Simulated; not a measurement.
The numbers below are computed, except where a source is named.
All-electron atom: the cerium ion Ce3+ in [Kr] 4d10 4f1 5s2 5p5.5 6p0.5 (fractional occupations, a model configuration). Code: a radial shooting solver on a logarithmic mesh with Libxc functionals. Model: scalar-relativistic Kohn-Sham, OLYP, spin-polarised, spherical densities, point nucleus; open shells are filled with parallel spins first (spin-orbit coupling, left out, can overturn this in heavy ions).

Unscreened Slater integrals over Kohn-Sham orbitals (hartree). They are taken over the spin-up orbitals.

integral,value
"F0(6p,6p)",0.22930
"F2(6p,6p)",0.12689
"F0(6p,4f)",0.29825
"F2(6p,4f)",0.051765
"G2(6p,4f)",0.013923
"G4(6p,4f)",0.012900
"F0(6p,5p)",0.28398
"F2(6p,5p)",0.081235
"G0(6p,5p)",0.015521
"G2(6p,5p)",0.021665
"F0(6p,5s)",0.28836
"G1(6p,5s)",0.025212
"F0(4f,4f)",0.89625
"F2(4f,4f)",0.42141
"F4(4f,4f)",0.26335
"F6(4f,4f)",0.18915
"F0(4f,5p)",0.62432
"F2(4f,5p)",0.23684
"G2(4f,5p)",0.13510
"G4(4f,5p)",0.10342
"F0(4f,5s)",0.68509
"G3(4f,5s)",0.14903
"F0(5p,5p)",0.53389
"F2(5p,5p)",0.29055
"F0(5p,5s)",0.56498
"G1(5p,5s)",0.38214
"F0(5s,5s)",0.60431

Derived for the open shells (J is the average intra-shell exchange parameter used in DFT+U). 4f: F4/F2 = 0.625, F6/F2 = 0.449, J = (286 F2 + 195 F4 + 250 F6)/6435 = 0.03406 hartree. 5p: J = F2/5 = 0.05811 hartree. 6p: J = F2/5 = 0.02538 hartree.

The calculation behind this took 0.35 s (wall time) on one thread (processor not recorded).
